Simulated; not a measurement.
A nudged elastic band was laid between two geometries of CH₃AsSi (6 atoms, charge 0, multiplicity 1).

Computed with RKS revPBE-D4/def2-SVP.

```
movable images  : 5
climbing image  : yes
spring          : 5.0 eV/Å²
optimiser       : quadratic models (default)
start path      : through a guess of the saddle point
force threshold : 0.05 eV/Å
iteration limit : 60
end points      : relaxed
```

Image 0:

```xyz
6
Properties=species:S:1:pos:R:3
Si -1.126 -1.357 -1.183
C -0.196 -0.266 -0.260
As 1.311 0.805 -0.022
H -2.359 -1.668 -0.352
H 0.640 2.119 0.423
H 1.731 0.367 1.394
```

Image 6:

```xyz
6
Properties=species:S:1:pos:R:3
Si -1.047 -1.304 -1.174
C -0.326 -0.238 -0.066
As 0.673 0.947 0.950
H -2.353 -1.780 -0.560
H 0.978 2.067 -0.063
H 2.074 0.306 0.913
```

(1) Which bonds break or form, and what moves?

(2) What energy profile does the band end with?

(3) What is the geometry of the highest image?

(4) What are the harmonic wavenumbers there?

## Answers

(1) No bond is made or broken. The height of As3 over the plane of its neighbours goes from 0.79 to -0.76 Å.

(2) The forces met the threshold. The highest image is number 3 of 0 to 6, 0.61 eV above the first end and 0.55 eV above the last; the last end lies 0.06 eV above the first. A vibrational analysis at the climbing image gives one clearly imaginary mode, 539i cm⁻¹: a first-order saddle point.

| image | path coordinate (Å) | energy (eV) | height of As3 over the plane of its neighbours (Å) |
| --- | --- | --- | --- |
| 0 | 0.00 | 0.00 | 0.79 |
| 1 | 0.28 | 0.10 | 0.60 |
| 2 | 0.56 | 0.40 | 0.32 |
| 3 | 0.84 | 0.61 | 0.00 |
| 4 | 1.22 | 0.29 | -0.43 |
| 5 | 1.60 | 0.08 | -0.71 |
| 6 | 1.98 | 0.06 | -0.76 |

(3) 
```xyz
6
Properties=species:S:1:pos:R:3
Si -1.159 -1.479 -1.284
C -0.278 -0.346 -0.295
As 0.875 0.772 0.394
H -2.333 -1.605 -0.291
H 0.872 2.268 0.177
H 2.023 0.390 1.300
```

(4) 539i, 135, 198, 450, 536, 579, 619, 926, 1186, 1963, 2213, 2225 cm⁻¹.

Run time: 2.1 min on 1 thread of Arm Neoverse V1, on a shared host, peak memory 0.14 GiB.
